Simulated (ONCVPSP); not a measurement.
## Pseudopotential generation for iodine: ONCV, PBEsol, fully relativistic.

- Element: iodine (I)
- Generator: ONCVPSP 4.0.1
- Type: optimised norm-conserving Vanderbilt (ONCV)
- Functional: PBEsol
- Relativity: fully relativistic
- Frozen core: [Kr] 4d10
- Valence charge: 7
- Reference configuration: 5s2 5p3 (charge +2)
- Partial waves: 5s: rc 1.65 bohr, ncon 4, nbas 8, qcut 4.1 1/bohr, 2 projectors, debl 2.1 Ha; 5p: rc 2.05 bohr, ncon 4, nbas 8, qcut 4.6 1/bohr, 3 projectors, debl 1.6 Ha
- Local potential: polynomial inside 1.55 bohr (lpopt 5, dvloc0 0 Ha)
- Core correction: Teter function, fcfact 4, rcfact 1.5

Open shells are filled in proportion to 2j + 1.

All-electron outer shells of the reference configuration (PBEsol, scalar-relativistic, ld1.x):

| shell | level (eV) | outermost node (bohr) | outermost maximum (bohr) |
| --- | --- | --- | --- |
| 4p | -147.78 | 0.37 | 0.72 |
| 4d | -70.53 | 0.35 | 0.78 |
| 5s | -36.08 | 0.88 | 1.68 |
| 5p | -24.53 | 0.96 | 1.92 |

Does this generation succeed?

No. ONCVPSP 4.0.1 stopped with "ERROR pspot: first pseudo wave function has node, program will stop": the optimised pseudo-wave of the first projector has a node, so the radial equation cannot be inverted for a potential. It happened in the s channel.

Cost: the ONCVPSP run behind this lasted 0.18 s of wall time on one thread (processor not recorded).
